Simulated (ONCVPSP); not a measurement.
Logarithmic derivatives: uranium, ONCV

```
Element                 : uranium (U)
Generator               : ONCVPSP 4.0.1
Type                    : optimised norm-conserving Vanderbilt (ONCV)
Functional              : PBE
Relativity              : fully relativistic
Frozen core             : [Xe] 4f14 5d10
Valence charge          : 14
Reference configuration : 5f3 6s2 6p6 6d1 7s1.5 7p0.5
Partial waves           : 6s+7s: rc 2.35 bohr, ncon 4, nbas 8, qcut 5.2 1/bohr, 2 projectors; 6p+7p: rc 2.45 bohr, ncon 4, nbas 8, qcut 6.7 1/bohr, 2 projectors; 6d: rc 4.00 bohr, ncon 4, nbas 9, qcut 4.2 1/bohr, 1 projector; 5f: rc 1.90 bohr, ncon 4, nbas 9, qcut 8.1 1/bohr, 2 projectors, debl 2.1 Ha
Local potential         : polynomial inside 1.65 bohr (lpopt 5, dvloc0 0 Ha)
Core correction         : none
```

Open shells are filled in proportion to 2j + 1.

The phase is arctan(r·R′/R) of the radial function R(r), unwrapped; energies in Ha, scanned from -3 to 5 Ha. A pole is an energy at which the radial function vanishes at the test radius. The pseudo phase is shifted by a multiple of π to meet the all-electron one at the reference energy, and phase errors are pseudo minus all-electron; the curves can meet again beyond the range given. Levels narrower than the energy grid can be missing from the lists of poles.

**Question.** For each channel, where are the poles, and over which energies does the pseudopotential scatter like the atom?

**Answer.**

| channel | radius (bohr) | reference energy (Ha) | poles, all-electron | poles, pseudo | unbroken range about the reference energy with phases within 0.05 rad | phase error 1 Ha above the reference energy (rad) |
| --- | --- | --- | --- | --- | --- | --- |
| s | 2.39 | -0.17 | -1.56, 3.35 | -1.56, 0.96, 3.37 | below 0.9 | -0.039 |
| p3/2 | 2.49 | -0.05 | -0.32, 4.37 | -0.32, 3.70, 4.98 | below 3.7 | -0.001 |
| p1/2 | 2.49 | -0.07 | -0.84, 3.58 | -0.84, 3.43 | below 4.2 | -0.004 |
| d5/2 | 4.07 | -0.10 | 0.05, 1.48, 3.77 | 0.05, 1.26, 2.37, 4.60 | below 0.4 | -0.050 |
| d3/2 | 4.07 | -0.12 | 0.01, 1.42, 3.68 | 0.01, 1.28, 2.47, 4.60 | below 0.4 | -0.027 |
| f7/2 | 1.93 | -0.13 | 0.41 | 0.41 | the whole range | +0.000 |
| f5/2 | 1.93 | -0.16 | 0.34 | 0.34 | the whole range | +0.000 |

Note: no bound ghost flagged; GHOST(+) flagged for s at 26.1 eV, p3/2 at 111.4 eV.

Phases in the p1/2 channel:

| E (Ha) | all-electron | pseudo |
| --- | --- | --- |
| -2.98 | 1.326 | 1.326 |
| -2.76 | 1.306 | 1.305 |
| -2.54 | 1.279 | 1.279 |
| -2.32 | 1.242 | 1.242 |
| -2.10 | 1.186 | 1.186 |
| -1.88 | 1.088 | 1.088 |
| -1.66 | 0.862 | 0.862 |
| -1.44 | 0.058 | 0.058 |
| -1.22 | -1.114 | -1.114 |
| -1.00 | -1.463 | -1.463 |
| -0.78 | -1.603 | -1.603 |
| -0.56 | -1.689 | -1.689 |
| -0.34 | -1.760 | -1.760 |
| -0.12 | -1.832 | -1.832 |
| 0.10 | -1.922 | -1.922 |
| 0.32 | -2.050 | -2.050 |
| 0.54 | -2.270 | -2.270 |
| 0.76 | -2.695 | -2.697 |
| 0.98 | -3.385 | -3.389 |
| 1.20 | -3.937 | -3.942 |
| 1.42 | -4.221 | -4.225 |
| 1.64 | -4.373 | -4.376 |
| 1.86 | -4.465 | -4.468 |
| 2.08 | -4.527 | -4.530 |
| 2.30 | -4.572 | -4.576 |
| 2.52 | -4.606 | -4.611 |
| 2.74 | -4.634 | -4.640 |
| 2.96 | -4.658 | -4.665 |
| 3.18 | -4.679 | -4.688 |
| 3.40 | -4.698 | -4.710 |
| 3.62 | -4.715 | -4.731 |
| 3.84 | -4.732 | -4.755 |
| 4.06 | -4.749 | -4.785 |
| 4.28 | -4.767 | -4.827 |
| 4.50 | -4.786 | -4.906 |
| 4.72 | -4.807 | -5.196 |
| 4.94 | -4.832 | -7.301 |

The phases are scanned on a grid, which can step over a narrow ghost, so a range of agreement may be shorter than given.

Cost: the ONCVPSP run behind this needed 8.8 s (wall time) on one thread (processor not recorded).
